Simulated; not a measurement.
Reactions of C2H3BrInN (`[Br][InH][CH]1C=N1`).

Program: an electronic-structure code. Geometries: PBE0-D4/def2-TZVP. ΔE: electronic, gas phase. CCSD(T)/CBS is the MP2 limit (def2-TZVPP, def2-QZVPP) plus CCSD(T) − MP2 in def2-TZVPP, frozen cores. This one scheme is used for every species. DFT in def2-TZVPP. def2 core potentials past Kr. For Br, In outer-core shells are correlated without core-valence functions, which leaves a few kJ/mol of doubt a bond. Scalar relativity is left out up to krypton. Each species was taken in one conformer, which may not be the lowest.

```tsv
reaction	PBE-D4 (kJ/mol)	MP2/CBS(def2) (kJ/mol)	RPA@PBE/def2-TZVPP (kJ/mol)
`[Br][InH][CH]1C=N1` + H₂ → `[Br][InH2]` + `C1=NC1`	-35	-21	-38
`[Br][InH][CH]1C=N1` + CH₃OH → `C[O][InH][Br]` + `C1=NC1`	-49	-48	-49
`[Br][InH][CH]1C=N1` + `C[SiH3]` → `C[SiH2]C1C=N1` + `[Br][InH2]`	-13	-4	-8
`[Br][InH][CH]1C=N1` + `BN(C)C` → `C[N](C)[InH][Br]` + `BC1C=N1`	105	99	101
```

Question: Give the CCSD(T)/CBS values in the same order. (An estimate is asked.)

Answer: the program gave: -34, -52, -9, 99 kJ/mol.

Largest T1 diagnostic: 0.014, for `C[O][InH][Br]`.

Wall times of runs on species here: PBE0-D4/def2-TZVP vibrational analysis (11 runs), 0.15 s to 5 min each. They ran on 2 to 4 threads of various AMD EPYC, Arm Neoverse and Intel Xeon processors (where recorded), plus one NVIDIA H100 GPU for one of the runs. Some shared hosts and GPUs; development build.
